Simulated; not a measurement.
`C[N](C)[Cd][Cl]` + silanol → `[SiH3][O][Cd][Cl]` + dimethylamine at 298.15 K and 1 bar (ligand exchange at a Cd–N bond).

Gas-phase electronic energies from the program, PBE0-D4/def2-TZVP geometries. CCSD(T)/CBS is the MP2 limit (def2-TZVPP, def2-QZVPP) plus CCSD(T) − MP2 in def2-TZVPP, frozen cores. Elements past krypton have def2 core potentials. For Cd outer-core shells are correlated without core-valence functions, which leaves a few kJ/mol of doubt a bond. One conformer a species, not always the lowest.

```json
{"species": "`C[N](C)[Cd][Cl]`", "CCSD(T)/CBS energy (Eh)": "-761.93209", "H − E (kJ/mol)": "237.8", "S (J/(mol·K))": "372.1"}
{"species": "`O[SiH3]`", "CCSD(T)/CBS energy (Eh)": "-366.69042", "H − E (kJ/mol)": "113.6", "S (J/(mol·K))": "257.8"}
{"species": "`[SiH3][O][Cd][Cl]`", "CCSD(T)/CBS energy (Eh)": "-993.63708", "H − E (kJ/mol)": "98.9", "S (J/(mol·K))": "366.7"}
{"species": "`CNC`", "CCSD(T)/CBS energy (Eh)": "-135.00321", "H − E (kJ/mol)": "256.9", "S (J/(mol·K))": "271.4"}
```

H − E and S are ideal-gas, rigid-rotor, harmonic terms from PBE0-D4/def2-TZVP, for one conformer and one mirror image of each species. 1 Eh = 2625.50 kJ/mol, R = 8.31446 J/(mol·K).

By hand: ΔE, ΔH, ΔS and ΔG.

ΔE = (-993.63708) + (-135.00321) − (-761.93209) − (-366.69042) = -0.01778 Eh = -46.7 kJ/mol. Δ(H − E) = 98.9 + 256.9 − 237.8 − 113.6 = 4.4, so ΔH = -42.3 kJ/mol. ΔS = 366.7 + 271.4 − 372.1 − 257.8 = 8.2 J/(mol·K). ΔG = -42.3 − 298.15 × (8.2)/1000 = -44.7 kJ/mol.

By hand: the equilibrium constant, and the temperature at which ΔG would vanish if ΔH and ΔS stayed fixed.

log₁₀ K = −ΔG/(RT ln 10) = 7.8. ΔH and −TΔS have one sign here, so there is no such temperature.

The number of gas molecules stays the same, so ΔS is small and ΔH decides. A doubt of 5 kJ/mol in ΔE shifts log₁₀ K by 0.9 here. Other conformers and mirror images would add mixing entropy, several J/(mol·K) or more a flexible species. Modes under 60 cm⁻¹, often nearly free rotors, make the harmonic entropy too high. These are equilibria of isolated gas molecules and say nothing of rates. Largest T1 diagnostic: 0.014 (customary marks: 0.02 for closed shells, 0.045 for open ones).

ΔS is within the doubt of such terms, so its sign, and with it that verdict, could turn.

Wall-clock times of runs on species here (6 to 11 atoms): PBE0-D4/def2-TZVPP single point (4 runs), 1 to 3.6 s each; MP2/def2-QZVPP single point (4 runs), 4.3 to 24 s each; PBE0-D4/def2-TZVP relaxation (4 runs), 6 to 68 s each; PBE0-D4/def2-TZVP vibrational analysis (4 runs), 22 s to 2.6 min each; CCSD(T)/def2-TZVPP single point (4 runs), 5.5 s to 8.8 min each. They ran on 2 to 4 threads of Arm Neoverse V1 or Arm Neoverse V2 (where recorded). Some hosts were shared, so the times are rough. The program was a development build.
